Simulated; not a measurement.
PBE against PBE0 for SnBr3, multiplicity 2. Each level is taken at its own relaxed geometries (where no basis is named, def2-TZVP with def2 ECPs; DFT functionals carry a dispersion term only where D3 is named).

The structure compared is the lowest at PBE0 among those that both levels reach and that pass the checks made (modes over 15 cm⁻¹, clear bonding, no singlet with degenerate open orbitals and, where defined, T1 under 0.022 for singlets or 0.03 for open shells and <S²> within 0.1 of the pure value). Its geometry at PBE0:

```xyz
4

Sn    -0.2773     0.2993     0.5074
Br    -1.7772    -1.4861    -0.3733
Br     0.1728     1.9307    -1.3225
Br     1.8818    -0.7438     1.1884
```
Charge 0, spin multiplicity 2.

| quantity | PBE | PBE0 | PBE − PBE0 |
|---|---|---|---|
| mean Br–Sn bond (Å) | 2.531 | 2.493 | +0.039 |
| highest mode (cm⁻¹) | 237 | 256 | -19 |
| harmonic zero-point energy (kcal/mol) | 1.23 | 1.34 | -0.11 |

The ab initio and DFT runs are unrestricted. Only some starts were tried; other isomers or loose complexes may lie lower. Modes are matched by rank, not by symmetry. 

PBE0 is itself an approximate functional, so these are differences between two approximations. Differences are taken before rounding.
Like structures have the same bonds, angles within 12° and torsions within 30°; open shells and d-metal species must also agree within 0.045 Å and 12 % in the top mode, and such a diatomic may not be both longer by over 0.015 Å and stiffer by over 3 % at one level, to screen out the grossest mismatches of electronic state.
Spin–orbit coupling is left out, which matters for heavy atoms.
Bonds are judged by distance (1.2 times the sum of covalent radii, 1.32 for bridging hydrogen, 1.5 where pieces are held stiffly; atoms across a flat four-ring of two O, N, S or halogen bridges, and doubly bridged s-block atoms, are not joined).
